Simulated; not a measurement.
Results of a calculation; reference values are marked as such.
Neutral moscovium, configuration [Rn] 5f14 6d10 7s2 7p3 (a chosen configuration; the ground configuration is not known). Code: a radial shooting solver on a logarithmic mesh with Libxc functionals. Model: scalar-relativistic Kohn-Sham, PBEsol, spin-polarised, spherical densities, finite nucleus; open shells are filled with parallel spins first (spin-orbit coupling, left out, can overturn this in heavy ions); Fermi nuclear charge, rms radius 6.1 fm (estimated from 0.836 A^(1/3) + 0.57 fm).

Local quantities along the radius. ELF = 1/(1 + alpha^2) is the electron localisation function; alpha = (tau - tau_W)/tau_unif compares the Pauli kinetic energy density with that of the uniform gas (summed over spins). tau is taken from the large components.

```
   r/bohr * ELF (the largest magnitude, 1, reaches the edge; | marks zero)
0.0008282 |                                                      *
 0.001141 |                                                      *
 0.001583 |                                                      *
  0.00218 |                                                      *
 0.003003 |                                                      *
 0.004135 |                                                     *
 0.005695 |                                                  *
 0.007842 |                                     *
  0.01089 |                    *
  0.01499 |                   *
  0.02065 |                                 *
  0.02843 |                                         *
  0.03916 |                               *
  0.05392 |                  *
  0.07485 |                                *
   0.1031 |                                   *
    0.142 |                  *
   0.1955 |                                  *
   0.2692 |                               *
   0.3708 |                 *
   0.5106 |                                   *
   0.7088 |                         *
   0.9761 |                          *
    1.344 |                              *
    1.851 |                         *
    2.549 |                           *
    3.511 |                                 *
    4.873 |                         *
    6.711 |     *
    9.242 *
```

On this mesh the ELF has minima near r = 0.013, 0.054, 0.14, 0.37, 0.83, 2.2 bohr, which separate the shells, and maxima near 0.028 (0.76), 0.088 (0.69), 0.23 (0.70), 0.51 (0.65), 1.1 (0.56), 3.5 (0.62).

Self-consistent cycle (total energy in hartree, residual of the potential): 1: -50418.91631, 2e+01; 2: -50421.33365, 1e+01; 3: -50416.69096, 2e+00; 4: -50415.45932, 2e-01; 5: -50415.43294, 2e-02; 6: -50415.44059, 2e-03; 7: -50415.44100, 5e-04; 8: -50415.44109, 3e-04; 9: -50415.44108, 1e-04; 10: -50415.44108, 2e-05; 11: -50415.44108, 2e-06; 12: -50415.44108, 7e-08; 13: -50415.44108, 4e-08; 14: -50415.44108, 2e-09.

The run behind this needed 0.41 s of wall time on one thread of AMD EPYC 7R43. The host was shared with other jobs, which can slow a run.
